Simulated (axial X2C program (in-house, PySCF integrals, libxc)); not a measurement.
# How the levels of SCmS(+3) (f(δφ)3 f(π)0 orbitals) move with the bond length

Computed with an axial X2C code built on PySCF integrals: two-component X2C with atomic mean-field Coulomb and Gaunt terms, basis S dyall-v2z, Cm dyall-v2z (cores contracted in-house). Orbitals come from Hartree–Fock averaged over the configuration Cm f(δφ)3 f(π)0; CI then distributes these electrons over the f(δφ), f(π) shells of Cm.

At S–Cm–S held linear, both bonds 3.026 Å:

```tsv
Ω	energy (cm⁻¹)	g∥	configuration
7/2	0	9.08	100% f(δφ)3
5/2	2390	5.94	100% f(δφ)3
3/2	5123	3.19	100% f(δφ)3
17/2	15747	18.00	100% f(δφ)3
7/2	16014	8.03	100% f(δφ)3
5/2	16271	4.77	100% f(δφ)3
3/2	17337	1.99	100% f(δφ)3
1/2	19878	0.62	100% f(δφ)3
5/2	19937	6.66	100% f(δφ)3
15/2	19959	15.72	100% f(δφ)3
7/2	20153	7.09	100% f(δφ)3
9/2	23290	9.26	100% f(δφ)3
3/2	26567	4.83	100% f(δφ)3
5/2	27131	4.59	100% f(δφ)3
```

g∥ is the magnitude of 2⟨Lz + ge Sz⟩ for the +Ω component. The lowest 14 levels at most are listed.

At S–Cm–S held linear, both bonds 3.147 Å:

| Ω | energy (cm⁻¹) | g∥ | configuration |
| --- | --- | --- | --- |
| 7/2 | 0 | 9.08 | 100% f(δφ)3 |
| 5/2 | 2402 | 5.93 | 100% f(δφ)3 |
| 3/2 | 5168 | 3.19 | 100% f(δφ)3 |
| 17/2 | 15767 | 18.00 | 100% f(δφ)3 |
| 7/2 | 16063 | 8.02 | 100% f(δφ)3 |
| 5/2 | 16290 | 4.76 | 100% f(δφ)3 |
| 3/2 | 17355 | 1.99 | 100% f(δφ)3 |
| 1/2 | 19934 | 0.62 | 100% f(δφ)3 |
| 5/2 | 19985 | 6.66 | 100% f(δφ)3 |
| 15/2 | 19996 | 15.72 | 100% f(δφ)3 |
| 7/2 | 20171 | 7.10 | 100% f(δφ)3 |
| 9/2 | 23329 | 9.27 | 100% f(δφ)3 |
| 3/2 | 26585 | 4.82 | 100% f(δφ)3 |
| 5/2 | 27144 | 4.59 | 100% f(δφ)3 |

The lowest level lies 457 cm⁻¹ above the lowest at the first distance.

(1) How does the gap from the lowest to the fifth level change between the two distances?

There is no dynamic correlation: spin–orbit spacings and, for f shells, spacings inside one term are the most reliable numbers, splittings between terms come out too wide, and energies between configurations are not reliable, so the lowest level need not be the ground state of the molecule. At most 6 roots were kept for each Ω > 0 (twice that for Ω = 0) within 3.5 eV of the lowest, so higher up levels can be missing between those listed; levels with Ω > 0 are doubly degenerate and listed once, Ω = 0 levels singly. States that fill the shells left empty in the average are placed too high. The molecule was held linear; bending was not examined.

## Answers

(1) From 16014 to 16063 cm⁻¹, a factor of 1.00.

Of two timed runs behind this (inputs of 3 atoms), the shorter needed 4 s of wall time and the longer 4.4 s, on one thread of Arm Neoverse N1. The hosts were shared, so the times are rough.
